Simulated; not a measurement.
Charge is removed step by step from the 6d down level of Rg, starting from [Rn] 5f14 6d(up 5, down 5) 7s1. All-electron calculation, scalar-relativistic Kohn-Sham, SCAN, spin-polarised, spherical densities, finite nucleus; open shells are filled with parallel spins first (spin-orbit coupling, left out, can overturn this in heavy ions); meta-GGA in the generalised Kohn-Sham scheme; Fermi nuclear charge, rms radius 6.05 fm (estimated from 0.836 A^(1/3) + 0.57 fm). Program: a radial shooting solver on a logarithmic mesh with Libxc functionals. At the starting occupation the eigenvalue is -6.485 eV. Estimate the energy to remove one whole electron from this level, the eigenvalue at the end, and how far E(n) bends from a straight line.

Answer. Delta-SCF 11.107 eV; final eigenvalue -15.950 eV; the deviation from the straight line is -1.184 eV at 0.5 electron removed, the largest on the grid computed. Slater's transition state (half an electron removed) gives 11.054 eV. Integrating minus the eigenvalue over the occupation (Janak's theorem) gives 11.108 eV. In this scalar-relativistic scheme the density is built from large components alone, so the theorem holds only approximately. The mean slope of the eigenvalue, de/dn, is 9.46 eV per electron.

Run times: 11 timed runs behind this took 0.43 to 0.44 s of wall time each (median 0.43 s), on one thread (processor not recorded).
